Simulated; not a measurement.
The structure below was handed to an optimiser as a first guess. [SiO(OH)]+, start shape: bent 90.

```xyz
4

Si     0.5823     0.0000    -0.8516
O      1.7424     0.0000     0.3085
O     -0.7066     0.0000     0.4374
H     -1.6181     0.0000     0.1056
```
Charge +1, spin multiplicity 1.

Q: Describe the outcome of relaxing it with PBE/def2-TZVP, restricted as run.

A: After 11 energy evaluations the energy has fallen by 62.1 kcal/mol and the intended bonds are there, in a shape that is bent, 173°. The end point (Cs): minimum.

Final distances Si1–O2 1.510 Å, Si1–O3 1.562 Å; angles at Si1 173°.

Bonds are judged by distance (1.2 times the sum of covalent radii, 1.32 for bridging hydrogen, 1.5 where pieces are held stiffly; atoms across a flat four-ring of two O, N, S or halogen bridges, and doubly bridged s-block atoms, are not joined).
